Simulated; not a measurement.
Values are calculated unless marked as measured or tabulated.
All-electron atom: the curium ion Cm4+ in [Rn] 5f6.

Level of theory: Dirac Kohn-Sham, PBE, spin-unpolarised, spherical densities, finite nucleus; open shells are shared between the two j in proportion to 2j + 1; Fermi nuclear charge, rms radius 5.8153 fm (a radial shooting solver on a logarithmic mesh with Libxc functionals).

Energy parts (eV):
total: -852710.36
kinetic: 1068252.33
electron-nucleus: -2218945.91
Hartree: 312045.62
exchange-correlation: -14062.41

Orbitals (lengths in bohr, moments of r in powers of bohr; r(max) is where P^2 peaks):
| orbital | occ. | eigenvalue (eV) | r(max) |
|---|---|---|---|
| 1s1/2 | 2 | -128402.6 | 0.007512 |
| 2s1/2 | 2 | -24413.57 | 0.04546 |
| 2p1/2 | 2 | -23607.89 | 0.03201 |
| 2p3/2 | 4 | -18868.93 | 0.04148 |
| 3s1/2 | 2 | -6280.454 | 0.1286 |
| 3p1/2 | 2 | -5906.217 | 0.1186 |
| 3p3/2 | 4 | -4802.139 | 0.1373 |
| 3d3/2 | 4 | -4206.924 | 0.1053 |
| 3d5/2 | 6 | -3988.448 | 0.1102 |
| 4s1/2 | 2 | -1672.742 | 0.2856 |
| 4p1/2 | 2 | -1500.461 | 0.2809 |
| 4p3/2 | 4 | -1206.417 | 0.3167 |
| 4d3/2 | 4 | -931.9002 | 0.3038 |
| 4d5/2 | 6 | -878.6092 | 0.3138 |
| 4f5/2 | 6 | -517.2106 | 0.2642 |
| 4f7/2 | 8 | -502.8197 | 0.2686 |
| 5s1/2 | 2 | -412.5112 | 0.5865 |
| 5p1/2 | 2 | -343.1550 | 0.6005 |
| 5p3/2 | 4 | -269.8136 | 0.6728 |
| 5d3/2 | 4 | -167.6193 | 0.7183 |
| 5d5/2 | 6 | -156.6077 | 0.7413 |
| 5f5/2 | 2.57143 | -46.6825 | 0.8999 |
| 5f7/2 | 3.42857 | -45.1508 | 0.9167 |
| 6s1/2 | 2 | -94.2702 | 1.227 |
| 6p1/2 | 2 | -73.0400 | 1.324 |
| 6p3/2 | 4 | -59.9718 | 1.508 |
| 6d3/2 | 0 | -34.9244 | 1.893 |
| 6d5/2 | 0 | -33.6631 | 1.963 |
| 7s1/2 | 0 | -32.3275 | 2.710 |
| 7p1/2 | 0 | -26.4980 | 3.043 |
| 7p3/2 | 0 | -23.6664 | 3.383 |

The highest occupied level is 5f7/2 at -45.151 eV. The electron density at the nucleus is 8.671e+06 e/bohr^3. The density falls to 0.001 e/bohr^3 at r = 3.30 bohr.

Run on one thread of a shared host, so times are rough (Arm Neoverse N1): 0.29 s of CPU time, 0.29 s wall, 15 iterations on 2266 mesh points.
